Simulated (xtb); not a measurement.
xtb input (GFN2-xTB):

```bash
xtb mol.xyz --gfn 2 --ohess tight --chrg 0 --uhf 1
```
mol.xyz:
```
3

Br     0.03871339    -0.01751675    -1.60556967
H      0.02945934     0.01748640     0.03346630
Br     0.02076415     0.00362745     1.63481814
```

End of the output:

```
   ------------------------------------------------------------------------
    298.15    0.532930E-02    0.113283E-01    0.331593E-01   -0.218309E-01
   ------------------------------------------------------------------------

         :::::::::::::::::::::::::::::::::::::::::::::::::::::
         ::                  THERMODYNAMIC                  ::
         :::::::::::::::::::::::::::::::::::::::::::::::::::::
         :: total free energy          -8.664068328686 Eh   ::
         ::.................................................::
         :: total energy               -8.642237404865 Eh   ::
         :: zero point energy           0.005999028988 Eh   ::
         :: G(RRHO) w/o ZPVE           -0.027829952809 Eh   ::
         :: G(RRHO) contrib.           -0.021830923821 Eh   ::
         :::::::::::::::::::::::::::::::::::::::::::::::::::::

optimized geometry written to: xtbopt.xyz

           -------------------------------------------------
          | TOTAL ENERGY               -8.642237404865 Eh   |
          | TOTAL ENTHALPY             -8.630909078192 Eh   |
          | TOTAL FREE ENERGY          -8.664068328686 Eh   |
          | GRADIENT NORM               0.000047759027 Eh/α |
          | HOMO-LUMO GAP               7.211607987046 eV   |
           -------------------------------------------------

------------------------------------------------------------------------
------------------------------------------------------------------------
 total:
 SCF:
 ANC optimizer:
 analytical hessian:
```
